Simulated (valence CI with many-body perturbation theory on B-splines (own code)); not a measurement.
## E1 transitions of Th⁷⁶⁺

Calculated by relativistic CI+MBPT: four valence electrons over a frozen Dirac-Fock core [Ne], radial functions for each j: 11 s, 11 p, 10 d, 8 f, 5 g, 2 h, with the one-electron correlation potential Σ1, the two-electron term Σ2, the three-electron term Σ3, Breit, model QED; selected CI, second order for the rest, scaled by the run's own slope (own B-spline code, finite nucleus).

No measured spectrum was set against this ion. As an estimate, large intervals hold to a few tenths of a per cent, small ones and those within an open d or f shell to about a per cent. Among the levels kept, up to 600 cm⁻¹ of a level comes from second order outside the variational space, and about a tenth of that is noise between levels of different J, which matters for small intervals.

Lines 1 to 50 of 552 in falling wavelength, among levels below 274.07 Ry, chosen from the strongest by gf and those to the six lowest levels. Wavelengths and rates use the calculated energies. Electric multipoles are in the length gauge, E1 and E2 with the static RPA response of the core. Weak lines are less certain than strong ones. Lines between different terms over intervals too small for the method are left out, as are lines whose strength nearly cancels. The highest levels of a list are the least certain.

Levels are named by their leading jj configuration (3d3/2^4 stands for four electrons in 3d with j = 3/2), which in mixed levels can hold well under half, so a name can repeat and another be missing. Letters in brackets count levels of one name in rising energy.

```csv
λ vac (nm),Upper,Lower,A (s⁻¹),S (a.u.) with core polarisation,S without
6.489,(3s 3p1/2 3d3/2 3d5/2) J=5,(3s^2 3d3/2 3d5/2) J=4,2.14e+10,3.17e-02,3.21e-02
6.406,(3p1/2 3p3/2^2 3d3/2) J=4,(3s 3p3/2^2 3d3/2) J=3 [b],1.24e+10,1.45e-02,1.47e-02
6.307,(3s 3p1/2 3p3/2 3d3/2) J=4,(3s^2 3p3/2 3d3/2) J=3,1.78e+10,1.99e-02,2.01e-02
5.706,(3p1/2^2 3d3/2 3d5/2) J=4,(3s 3p1/2 3d3/2 3d5/2) J=3 [d],2.75e+10,2.27e-02,2.30e-02
5.596,(3s 3p1/2 3d5/2^2) J=5,(3s^2 3d5/2^2) J=4,4.77e+10,4.54e-02,4.60e-02
5.562,(3s 3p1/2 3p3/2 3d5/2) J=5,(3s^2 3p3/2 3d5/2) J=4,3.63e+10,3.39e-02,3.44e-02
5.530,(3s 3p1/2^2 3p3/2) J=2,(3s^2 3p1/2 3p3/2) J=2,2.25e+10,9.38e-03,9.50e-03
5.517,(3s 3p1/2 3p3/2^2) J=3,(3s^2 3p3/2^2) J=2,2.70e+10,1.57e-02,1.59e-02
5.488,(3s 3p1/2 3d5/2^2) J=3 [a],(3s^2 3d5/2^2) J=2,4.29e+10,2.45e-02,2.48e-02
5.423,(3s 3p1/2 3p3/2 3d5/2) J=4 [c],(3s^2 3p3/2 3d5/2) J=3,2.47e+10,1.75e-02,1.77e-02
5.387,(3s 3p1/2 3d3/2 3d5/2) J=4 [c],(3s^2 3d3/2 3d5/2) J=4,2.31e+10,1.60e-02,1.62e-02
5.362,(3p1/2^2 3p3/2 3d5/2) J=4,(3s 3p1/2 3p3/2 3d5/2) J=3 [c],2.38e+10,1.63e-02,1.65e-02
5.349,(3p1/2^2 3d3/2 3d5/2) J=4,(3s 3p1/2 3d3/2 3d5/2) J=4 [c],2.17e+10,1.48e-02,1.50e-02
5.341,(3s 3p1/2 3p3/2 3d5/2) J=3 [b],(3s^2 3p3/2 3d5/2) J=2,3.33e+10,1.75e-02,1.78e-02
5.326,(3s 3p1/2^2 3d5/2) J=3,(3s^2 3p1/2 3d5/2) J=3,3.06e+10,1.60e-02,1.62e-02
5.291,(3s 3p1/2 3p3/2 3d3/2) J=3 [c],(3s^2 3p3/2 3d3/2) J=3,3.75e+10,1.92e-02,1.95e-02
5.265,(3s 3p1/2^2 3p3/2) J=2,(3s^2 3p1/2 3p3/2) J=1,2.86e+10,1.03e-02,1.04e-02
5.264,(3s 3p1/2^2 3d5/2) J=3,(3s^2 3p1/2 3d5/2) J=2,4.89e+10,2.47e-02,2.50e-02
5.227,(3p1/2^2 3p3/2 3d3/2) J=3,(3s 3p1/2 3p3/2 3d3/2) J=3 [c],3.16e+10,1.56e-02,1.58e-02
5.202,(3s 3p1/2 3d5/2^2) J=2 [b],(3s^2 3d5/2^2) J=2,4.71e+10,1.64e-02,1.66e-02
5.137,(3p1/2^2 3p3/2 3d5/2) J=3,(3s 3p1/2 3p3/2 3d5/2) J=3 [d],2.67e+10,1.25e-02,1.27e-02
5.135,(3s 3p1/2^2 3d3/2) J=1,(3s^2 3p1/2 3d3/2) J=2,6.16e+10,1.23e-02,1.25e-02
5.133,(3p1/2^2 3p3/2 3d5/2) J=3,(3s 3p1/2 3p3/2 3d5/2) J=2 [c],4.02e+10,1.88e-02,1.90e-02
5.124,(3s 3p1/2 3d5/2^2) J=4 [b],(3s^2 3d5/2^2) J=4,3.84e+10,2.30e-02,2.33e-02
5.071,(3p1/2 3p3/2^2 3d3/2) J=3 [a],(3s 3p3/2^2 3d3/2) J=2 [b],2.62e+10,1.18e-02,1.20e-02
5.068,(3s 3p1/2 3d3/2 3d5/2) J=3 [d],(3s^2 3d3/2 3d5/2) J=4,3.93e+10,1.77e-02,1.79e-02
5.053,(3p1/2^2 3d5/2^2) J=4,(3s 3p1/2 3d5/2^2) J=3 [b],7.62e+10,4.37e-02,4.42e-02
5.051,(3p1/2 3p3/2^2 3d3/2) J=4,(3s 3p3/2^2 3d3/2) J=4,3.10e+10,1.77e-02,1.80e-02
5.049,(3s 3p1/2 3d5/2^2) J=3 [b],(3s^2 3d5/2^2) J=4,4.93e+10,2.19e-02,2.22e-02
4.983,(3s 3p1/2 3p3/2 3d5/2) J=3 [d],(3s^2 3p3/2 3d5/2) J=3,3.92e+10,1.67e-02,1.70e-02
4.980,(3p1/2^2 3d5/2^2) J=4,(3s 3p1/2 3d5/2^2) J=4 [b],6.32e+10,3.46e-02,3.51e-02
4.963,(3p1/2 3p3/2^2 3d3/2) J=3 [a],(3s 3p3/2^2 3d3/2) J=3 [a],3.54e+10,1.50e-02,1.52e-02
4.938,(3s 3p1/2^2 3d5/2) J=2,(3s^2 3p1/2 3d5/2) J=3,6.88e+10,2.04e-02,2.07e-02
4.934,(3p1/2^2 3d5/2^2) J=2,(3s 3p1/2 3d5/2^2) J=1 [a],5.12e+10,1.52e-02,1.54e-02
4.932,(3s 3p1/2^2 3d3/2) J=2,(3s^2 3p1/2 3d3/2) J=2,4.97e+10,1.47e-02,1.49e-02
4.908,(3p1/2^2 3d3/2 3d5/2) J=3,(3s 3p1/2 3d3/2 3d5/2) J=3 [b],6.60e+10,2.70e-02,2.73e-02
4.903,(3p1/2^2 3d5/2^2) J=2,(3s 3p1/2 3d5/2^2) J=2 [b],8.25e+10,2.40e-02,2.43e-02
4.901,(3p1/2^2 3d3/2^2) J=2,(3s 3p1/2 3d3/2^2) J=3,4.16e+10,1.21e-02,1.23e-02
4.885,(3s 3p1/2 3p3/2^2) J=2 [b],(3s^2 3p3/2^2) J=2,4.48e+10,1.29e-02,1.31e-02
4.853,(3s 3p1/2^2 3p3/2) J=1,(3s^2 3p1/2 3p3/2) J=2,7.08e+10,1.20e-02,1.21e-02
4.828,(3s 3p1/2^2 3d3/2) J=1,(3s 3p1/2^2 3p3/2) J=1,2.55e+10,4.24e-03,4.29e-03
4.809,(3p1/2^2 3p3/2 3d5/2) J=1,(3s 3p1/2 3p3/2 3d5/2) J=1 [c],7.87e+10,1.30e-02,1.31e-02
4.808,(3p1/2^2 3d3/2 3d5/2) J=2,(3s 3p1/2 3d3/2 3d5/2) J=2 [c],5.42e+10,1.49e-02,1.51e-02
4.808,(3p1/2 3p3/2^3) J=1,(3s 3p3/2^3) J=2,8.50e+10,1.40e-02,1.42e-02
4.806,(3p1/2 3p3/2^2 3d3/2) J=2 [a],(3s 3p3/2^2 3d3/2) J=2 [a],4.06e+10,1.11e-02,1.13e-02
4.785,(3p1/2^2 3d5/2^2) J=0,(3s 3p1/2 3d5/2^2) J=1 [b],2.86e+11,1.55e-02,1.57e-02
4.780,(3s 3p1/2 3d3/2^2) J=2 [b],(3s 3p1/2 3p3/2 3d3/2) J=2 [b],4.20e+10,1.13e-02,1.15e-02
4.740,(3p1/2^2 3p3/2 3d5/2) J=3,(3s 3p1/2 3p3/2 3d5/2) J=4 [c],4.89e+10,1.80e-02,1.82e-02
4.690,(3s 3p1/2 3p3/2 3d5/2) J=3 [c],(3s^2 3p3/2 3d5/2) J=4,5.55e+10,1.98e-02,2.01e-02
4.674,(3p1/2^2 3d5/2^2) J=2,(3s 3p1/2 3d5/2^2) J=3 [a],1.17e+11,2.96e-02,3.00e-02
```

Time and hardware: the run behind this needed 3.5 min of wall time on one thread of Arm Neoverse N1. The host was shared, so the time is rough.
